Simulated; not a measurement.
Program: an electronic-structure code.

The input (input.yaml):

```yaml
crystal:
  periodic: [false, false, false]
  atoms:
    - { symbol: "N", position_ang: [-1.057392, 1.399658, 0.137355] }
    - { symbol: Si, position_ang: [-0.253277, 0.315879, -0.972801] }
    - { symbol: C, position_ang: [0.601882, -0.950457, -0.132008] }
    - { symbol: O, position_ang: [0.988193, -2.188656, -0.07284] }
    - { symbol: H, position_ang: [-1.198376, 2.369574, -0.148659] }
    - { symbol: H, position_ang: [-1.051327, 1.298199, 1.153373] }
    - { symbol: H, position_ang: [1.970306, -2.244186, 0.03559] }
basis:
  gaussian: { orbitals: def2-SVP }
hamiltonian:
  xc: pbe
  dispersion: d4
neb:
  order_check: false
  images: 7
  f_tol: 0.05
  max_iterations: 8
  initial_path: linear
  final_atoms:
    - { symbol: "N", position_ang: [-0.87263624, 1.51921085, 0.15787767] }
    - { symbol: Si, position_ang: [-0.03668941, 0.45719991, -0.94942568] }
    - { symbol: C, position_ang: [0.64199726, -0.92424541, -0.12852183] }
    - { symbol: O, position_ang: [1.60544159, -1.78584027, -0.00341685] }
    - { symbol: H, position_ang: [-1.6520947, 2.07403927, -0.19869465] }
    - { symbol: H, position_ang: [-0.94071653, 1.36982203, 1.16578377] }
    - { symbol: H, position_ang: [1.25470703, -2.71017537, -0.04359243] }
  n_images: 5
```

Launched with:

```bash
$ dft run input.yaml --threads 1 --pin off --max-ram 2048MiB --backend cpu --events-out ev --progress --plain --runs-dir out
```

Task: Does this input run?

Result: The program refused the input.

```
Error: YAML parse error: error: line 30 column 3: unknown field `n_images`, expected one of images, spring, climbing, order_check, relax_end_points, f_tol, exx_force_gate, max_iterations, max_displacement, density_extrapolation, optimiser, initial_path, freeze_fraction, magnetization_jump, magnetization_bend, levels_near_fermi, parallel_images, constraints, final_atoms
  --> <input>:30:3
   |
28 |     - { symbol: H, position_ang: [-0.94071653, 1.36982203, 1.165783…
29 |     - { symbol: H, position_ang: [1.25470703, -2.71017537, -0.04359…
30 |   n_images: 5
   |   ^ unknown field `n_images`, expected one of images, spring, climbing, order_check, relax_end_points, f_tol, exx_force_gate, max_iterations, max_displacement, density_extrapolation, optimiser, initial_path, freeze_fraction, magnetization_jump, magnetization_bend, levels_near_fermi, parallel_images, constraints, final_atoms
```

Cost: the PBE-D4/def2-SVP path search behind this (7 atoms in its input) lasted 0.08 s of wall time on one thread of Intel Xeon Platinum 8375C (Ice Lake). The host was shared with other jobs. The program was a development build.
